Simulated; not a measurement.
The gradient vanishes at this geometry of TiH2Cl2.

```xyz
5

Ti     0.1226     0.1226     0.0000
Cl     2.2473    -0.5788     0.0000
Cl    -0.5788     2.2473     0.0000
H     -1.5112    -0.2800     0.0000
H     -0.2800    -1.5112     0.0000
```
Charge 0, spin multiplicity 1.

**Question.** Minimum or saddle, according to PBE-D3(BJ)/def2-TZVP, restricted as run?

**Answer.** Saddle of order 2, 1020i, 236i cm⁻¹. Modes (cm⁻¹): 1020i, 236i, 118, 378, 420, 528, 922, 1655, 1737. The lowest imaginary mode moves mainly H4, H5. Stepping along it and relaxing lowers the energy by 38.6 kcal/mol: the bonds are kept, in a shape that is tetrahedral (that point against this one: Cl–Ti 2.17 against 2.24 Å; sorted bond angles differing by up to 49°), and the point group is then C2v (minimum). The finite-difference Hessian keeps the D3 coordination weights fixed.
